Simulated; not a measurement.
```xyz
27

C    -0.0036   -2.4051   -0.3461
C    -1.2333   -1.6438   -0.7967
N    -1.5183   -0.4681   -0.0039
C    -2.7188    0.2075   -0.4433
Ti   -0.4686    0.2249    1.3954
F    -0.2626   -0.9779    2.6910
F    -1.2865    1.7171    1.9171
N     1.2608    0.6150    0.7615
C     2.4208    0.0405    1.4074
C     1.6225    1.4215   -0.3829
C     0.4470    2.1021   -1.0525
H     0.1341   -3.2926   -0.9664
H     0.8960   -1.7916   -0.4329
H    -0.0982   -2.7330    0.6920
H    -2.1074   -2.3120   -0.7639
H    -1.1176   -1.3489   -1.8525
H    -2.6316    0.5315   -1.4909
H    -3.5899   -0.4582   -0.3767
H    -2.9196    1.0895    0.1658
H     2.9825   -0.6032    0.7144
H     3.1057    0.8256    1.7553
H     2.1346   -0.5646    2.2685
H     2.3462    2.1847   -0.0580
H     2.1543    0.7949   -1.1176
H     0.7986    2.7352   -1.8694
H    -0.2508    1.3725   -1.4677
H    -0.0965    2.7365   -0.3473
```

Total charge 0; spin multiplicity 1.

(1) List the B3LYP/def2-TZVPP orbital energies in eV. (Estimate.)

Answers

(1) The program gave: Occupied: -4868.38, -670.71, -670.69, -542.69, -453.27, -453.17, -453.15, -389.34, -389.31, -277.74, -277.72, -277.52, -277.51, -276.71, -276.70, -65.59, -41.85, -41.47, -41.32, -30.66, -30.42, -24.55, -24.44, -20.74, -20.69, -18.11, -18.06, -16.26, -16.16, -13.25, -13.01, -12.92, -12.79, -12.51, -12.42, -11.95, -11.79, -11.69, -11.49, -11.32, -11.23, -11.15, -10.79, -10.49, -10.48, -10.00, -9.97, -9.83, -9.78, -9.13, -9.00, -6.96, -6.05. Lowest empty: -1.93, -1.21, -0.82, -0.35, -0.32, 0.27, 0.99, 1.11.

B3LYP here is the variant with VWN-RPA as its local correlation; programs differ in this.
